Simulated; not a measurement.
Values are calculated unless marked as measured or tabulated.
Species: Pa88+. Configuration: [He] 2s1.

Code: a radial shooting solver on a logarithmic mesh with Libxc functionals. Model: scalar-relativistic Kohn-Sham, LB94 model potential, spin-polarised, spherical densities, finite nucleus; open shells are filled with parallel spins first (spin-orbit coupling, left out, can overturn this in heavy ions); Fermi nuclear charge, rms radius 5.6995 fm.

Energy parts (Ry):
kinetic: 27914.2824
electron-nucleus: -49285.0433
Hartree: 386.5997
(The LB94 potential has no energy functional, so no total or exchange-correlation energy is given.)

Orbitals (lengths in bohr, moments of r in powers of bohr):
orbital  occ.  eigenvalue (Ry)      <r>  <1/r>
1s up       1        -9265.475  0.01381  120.7
1s down     1        -9264.024  0.01382  120.6
2s down     0        -2356.893  0.05595  29.72
2s up       1        -2355.844  0.05604  29.64

The highest occupied level is 2s up at -32053 eV. The configuration is held as typed, so some empty levels lie below it. Spin moment in Bohr magnetons: 1. The spin density at the nucleus is 439266 e/bohr^3 (1s 3632, 2s 435634). The density falls to 0.001 e/bohr^3 at r = 0.22 bohr.

The run behind this needed 0.05 s of wall time on one thread (processor not recorded).
